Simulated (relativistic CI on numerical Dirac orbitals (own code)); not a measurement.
Electric-dipole lines of Cf⁴³⁺

Computed by Dirac-Coulomb-Breit CI, separate exchange-only KLI orbitals for each configuration, model QED, unscaled Slater integrals (own radial code, finite nucleus).

Configurations in the expansion (outside the closed core [Ar] 3d10): 4s2.4p6.4d10.4f9, 4s2.4p6.4d9.4f10, 4s2.4p5.4d10.4f10, 4s2.4p6.4d10.4f7.5s2, 4s.4p6.4d10.4f10, 4p6.4d10.4f11, 4p6.4d10.4f10.5s, 4p6.4d10.4f9.5s2. Levels of other configurations are missing.

| λ vac (Å) | Lower | Upper | A (s⁻¹) | gf | Branching (%) |
| --- | --- | --- | --- | --- | --- |
| 35.125 | 4s2.4p6.4d10.4f9 4K°_17/2 [12] | 4s2.4p6.4d9.4f10 6K_19/2 [200] | 1.37e+10 | 5.06e-02 | 71.1 |
| 35.182 | 4s2.4p6.4d10.4f9 4M°_21/2 [13] | 4s2.4p6.4d9.4f10 6K_19/2 [200] | 1.28e+09 | 4.74e-03 | 6.6 |
| 35.218 | 4s2.4p6.4d10.4f9 4L°_19/2 [15] | 4s2.4p6.4d9.4f10 6K_19/2 [200] | 9.81e+08 | 3.65e-03 | 5.1 |
| 35.560 | 4s2.4p6.4d10.4f9 4M°_21/2 [13] | 4s2.4p6.4d9.4f10 6L_21/2 [199] | 3.98e+09 | 1.66e-02 | 36.2 |
| 35.597 | 4s2.4p6.4d10.4f9 4L°_19/2 [15] | 4s2.4p6.4d9.4f10 6L_21/2 [199] | 6.39e+09 | 2.67e-02 | 58.1 |
| 36.367 | 4s2.4p6.4d10.4f9 2L°_17/2 [30] | 4s2.4p6.4d9.4f10 6K_19/2 [200] | 1.40e+09 | 5.57e-03 | 7.3 |
| 36.961 | 4s2.4p6.4d10.4f9 4K°_17/2 [45] | 4s2.4p6.4d9.4f10 6K_19/2 [200] | 6.83e+07 | 2.80e-04 | 0.4 |
| 36.989 | 4s2.4p6.4d10.4f9 4M°_19/2 [47] | 4s2.4p6.4d9.4f10 6K_19/2 [200] | 5.19e+07 | 2.13e-04 | 0.3 |
| 37.339 | 4s2.4p6.4d10.4f9 2M°_19/2 [56] | 4s2.4p6.4d9.4f10 6K_19/2 [200] | 8.78e+06 | 3.67e-05 | 0.0 |
| 37.407 | 4s2.4p6.4d10.4f9 4M°_19/2 [47] | 4s2.4p6.4d9.4f10 6L_21/2 [199] | 6.03e+08 | 2.79e-03 | 5.5 |
| 37.619 | 4s2.4p6.4d10.4f9 2L°_17/2 [67] | 4s2.4p6.4d9.4f10 6K_19/2 [200] | 8.72e+08 | 3.70e-03 | 4.5 |
| 37.717 | 4s2.4p6.4d10.4f9 2O°_21/2 [53] | 4s2.4p6.4d9.4f10 6L_21/2 [199] | 1.93e+07 | 9.05e-05 | 0.2 |
| 37.765 | 4s2.4p6.4d10.4f9 2M°_19/2 [56] | 4s2.4p6.4d9.4f10 6L_21/2 [199] | 4.71e+06 | 2.22e-05 | 0.0 |
| 38.129 | 4s2.4p6.4d10.4f9 4K°_17/2 [81] | 4s2.4p6.4d9.4f10 6K_19/2 [200] | 8.39e+08 | 3.66e-03 | 4.4 |
| 38.539 | 4s2.4p6.4d10.4f9 2M°_19/2 [88] | 4s2.4p6.4d9.4f10 6K_19/2 [200] | 3.97e+06 | 1.77e-05 | 0.0 |
| 38.670 | 4s2.4p6.4d10.4f9 2M°_17/2 [92] | 4s2.4p6.4d9.4f10 6K_19/2 [200] | 2.14e+07 | 9.58e-05 | 0.1 |
| 38.993 | 4s2.4p6.4d10.4f9 2M°_19/2 [88] | 4s2.4p6.4d9.4f10 6L_21/2 [199] | 2.05e+05 | 1.03e-06 | 0.0 |
| 39.393 | 4s2.4p6.4d10.4f9 4M°_17/2 [111] | 4s2.4p6.4d9.4f10 6K_19/2 [200] | 1.26e+07 | 5.89e-05 | 0.1 |
| 40.744 | 4s2.4p6.4d10.4f9 2M°_19/2 [136] | 4s2.4p6.4d9.4f10 6L_21/2 [199] | 2.67e+05 | 1.46e-06 | 0.0 |
| 42.127 | 4s2.4p6.4d10.4f9 2L°_17/2 [169] | 4s2.4p6.4d9.4f10 6K_19/2 [200] | 1.40e+06 | 7.44e-06 | 0.0 |

Terms are leading LS components. Brackets give the number of a level in order of energy, since labels repeat. The list gives strong lines, with weight on those to low levels, without lines whose two gauges differ by over a factor of 2.5, among the lowest 200 of 2768 levels, so that lines to higher ones, which can be the strongest, are missing. Levels whose partners in the same complex of configurations lie outside the list can be far off, and so can their lines. Rates are taken at the computed energies, electric ones in the length gauge.

At this charge energies of transitions that change n are usually good to better than 1 %, and those within a shell (Δn = 0) to a few per cent.

(1) From the table, what is the radiative lifetime of 4s2.4p6.4d9.4f10 6K_19/2?

Results:

(1) The listed rates from this level add up to about 1.92e+10 s⁻¹, 100 % of its decay; with all channels τ = 5.19e-11 s.

LS names give the leading component of a level, which can be under half, so a name can repeat, a term be missing and a line seem to break the LS rules.

Timing: the run behind this needed 2.4 s (wall time) on one thread (processor not recorded).
